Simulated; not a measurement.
Question: Valence configurations of Ds I (all share [Rn]). Method: scalar-relativistic Kohn-Sham, PBEsol, spin-unpolarised, spherical densities, point nucleus; computed with a radial shooting solver on a logarithmic mesh with Libxc functionals. Order these by energy: 5f14 6d8 7s1 7p1; 5f14 6d9 7s0.5 7p0.5; 5f14 6d8 7s2; 5f14 6d9 7s1; 5f14 6d8.5 7s1 7p0.5; 5f14 6d9.5 7p0.5; 5f13 6d10 7s1; 5f13 6d9 7s2; 5f14 6d10; 5f14 6d6.5 7s1 7p2.5.

Answer: From the lowest, in eV above it: 5f14 6d8 7s2 0.000; 5f14 6d9 7s1 2.234; 5f14 6d10 4.838; 5f14 6d8.5 7s1 7p0.5 4.927; 5f14 6d9 7s0.5 7p0.5 5.997; 5f14 6d9.5 7p0.5 7.164; 5f14 6d8 7s1 7p1 8.098; 5f14 6d6.5 7s1 7p2.5 20.436; 5f13 6d9 7s2 53.188; 5f13 6d10 7s1 54.766. A standard periodic table (an extrapolation for this element) lists [Rn] 5f14 6d9 7s1 as the ground configuration; this level of theory puts 5f14 6d8 7s2 lower, by 2.234 eV. The energies are those of spherical spin-averaged densities, not of single terms.

Cost: 10 timed runs behind this took 0.18 to 0.2 s of wall time each (median 0.18 s), on one thread (processor not recorded).
